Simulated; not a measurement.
Ideal-gas functions of `[SiH3][Si](Cl)Cl` radical at 800 K and 1 bar, from a frequency run at PBE0-D4/def2-TZVP.

Molar mass 130.1 g/mol, point group Cs (symmetry number 1), electronic degeneracy 2, moments of inertia 215.782, 241.729, 428.184 u Å². Harmonic wavenumbers (cm⁻¹, unscaled): 96, 101, 135, 180, 370, 497, 507, 544, 576, 853, 928, 929, 2218, 2239, 2245.

Use S(trans) = R[1.5 ln M + 2.5 ln T − 1.1517]; rotational temperatures θ = 24.2544 K / I; S(rot) = R[ln(√π/σ · √(T³/θAθBθC)) + 1.5]; for each mode x = 1.438777 ν̃/T, S = R[x/(eˣ − 1) − ln(1 − e⁻ˣ)] and H = RT x/(eˣ − 1); 1 cm⁻¹ = 0.0119627 kJ/mol; R = 8.31446 J/(mol·K).

Q: By hand: the entropy, in J/(mol·K).

A: Translation 190.1. Rotation: θ = 0.1124, 0.1003, 0.0566 K, giving 131.2. Vibration, mode by mode: 22.93, 22.51, 20.10, 17.73, 11.85, 9.52, 9.36, 8.82, 8.38, 5.53, 4.96, 4.95, 0.78, 0.76, 0.75, in all 148.9. Electronic 5.8. Sum 476.0 J/(mol·K).

Q: By hand: H − E and G − E in kJ/mol, counted from the electronic energy.

A: Zero-point energy ½ × 12418 × 0.0119627 = 74.3; thermal vibration 53.7; translation, rotation and pV give 4 RT = 26.6. H − E = 154.6 kJ/mol, and G − E = 154.6 − 800 × 476.0/1000 = -226.2 kJ/mol.

Vibration gives 31 % of the entropy, 65.5 J/(mol·K) of it from the modes under 150 cm⁻¹: soft modes count most, and the harmonic formula is weakest for them.

Wall-clock times of runs on this molecule (7 atoms): PBE0-D4/def2-TZVP relaxation, 13 s; PBE0-D4/def2-TZVP vibrational analysis, 52 s. They ran on 4 threads of Intel Xeon 6975P-C. The hosts were shared, so the times are rough. The program was a development build.
